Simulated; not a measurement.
Start from `[SiH3]CC([SiH3])Cl` and change one atom or group to get `FCC([SiH3])Cl`.

PBE0-D4/def2-TZVP geometries, multiplicity 1. Each molecule was computed in one conformer, which needn't be the lowest.

```
                                          property  `[SiH3]CC([SiH3])Cl`
    size of the dipole moment (PBE/def2-TZVPP) / D                  1.21
           HOMO–LUMO gap (ωB97M-V/def2-TZVPP) / eV                 11.91
             HOMO energy (ωB97M-V/def2-TZVPP) / eV                -10.30
                LUMO energy (PBE0/def2-TZVPP) / eV                 -0.17
size of the dipole moment (ωB97M-V/def2-TZVPP) / D                  1.30
  size of the dipole moment (B3LYP/def2-TZVPP) / D                  1.31
```

(1) What does the change do to each property? (Estimate.)

Answers

(1) Computed: 
```csv
property,`FCC([SiH3])Cl`,shift
size of the dipole moment (PBE/def2-TZVPP) / D,2.25,1.04
HOMO–LUMO gap (ωB97M-V/def2-TZVPP) / eV,12.37,0.46
HOMO energy (ωB97M-V/def2-TZVPP) / eV,-10.52,-0.22
LUMO energy (PBE0/def2-TZVPP) / eV,0.09,0.26
size of the dipole moment (ωB97M-V/def2-TZVPP) / D,2.38,1.08
size of the dipole moment (B3LYP/def2-TZVPP) / D,2.38,1.07
```

With PBE0 the HOMO falls by 0.21 eV and the LUMO rises by 0.26 eV, so the gap widens by about 0.47 eV. PBE moves the HOMO by -0.18 eV and ωB97M-V by -0.22 eV. Dipoles are sizes alone; their direction can turn.

B3LYP here is the variant with VWN-RPA as its local correlation; programs differ in this.

Positive LUMOs are unbound, so they and the gaps depend on the basis.

Wall-clock times of runs on species here (11 to 14 atoms): PBE0-D4/def2-TZVPP single point (2 runs), 1.8 to 2.8 s each on 2 to 4 threads, plus one NVIDIA H100 GPU for one of the runs; PBE0-D4/def2-TZVP relaxation (2 runs), 20 to 23 s each on 2 to 4 threads, plus one NVIDIA H100 GPU for one of the runs. They ran on AMD EPYC 7R13 or Arm Neoverse V2. The hosts and some GPUs were shared with other jobs. The program was a development build.
